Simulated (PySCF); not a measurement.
## Spin states and ions at one geometry of RaF2(MeCN)

PySCF 2.14.0, RKS PBE0, Ra CRENBL with ECP78, F def2-SVP, N def2-SVP, C def2-SVP, H def2-SVP; non-relativistic Hamiltonian with scalar-relativistic core potentials where named; density fitting; no spin-orbit coupling; singlets restricted, open shells unrestricted. The geometry is relaxed for charge 0, singlet, vacuum:

```xyz
9

Ra    0.2447    0.4509   -0.2238
F     2.1561   -0.0244    0.9890
F    -1.1698    1.7223    1.0968
N    -1.2160   -2.1492   -0.1776
C    -1.8125   -3.0797    0.1586
C    -2.5631   -4.2449    0.5810
H    -2.7795   -4.8871   -0.2847
H    -1.9808   -4.8182    1.3164
H    -3.5108   -3.9308    1.0414
```

Energies count from the relaxed state; an electron taken off or put on is at rest in vacuum. Charges and spins are Mulliken's.

```csv
state,energy (eV),spin squared,charge on Ra1 (e),spin on Ra1 (e),dipole about the centre of mass (D)
"charge 0, singlet, vacuum",0.00,0.00,1.09,0.00,10.26
"charge 0, triplet, vacuum",5.39,2.01,0.53,1.04,9.55
```

Problem. What does the state charge +1, doublet, vacuum give?

Solution. energy (eV) 9.14, spin squared 0.76, charge on Ra1 (e) 1.46, spin on Ra1 (e) 0.00, dipole about the centre of mass (D) 6.33.

With an electron taken off (doublet) the charges change, summed by element, by Ra +0.37 e, F +0.60 e, N -0.07 e, C +0.04 e, H +0.06 e. The vertical ionisation energy is 9.14 eV, against −ε(HOMO) = 6.82 eV of the relaxed state. The level lies 2.3 eV too high, as is usual for semilocal functionals and global hybrids, which keep a self-interaction error.

Open shells may have lower solutions than those found. Hard to converge, so the more doubtful: charge +1, doublet, vacuum.

Timing: 4 timed runs behind this (inputs of 9 atoms) needed 7.1 to 33 s of wall time each, on 2 threads of Intel Xeon 6975P-C (Granite Rapids). The hosts were shared, so the times are rough.
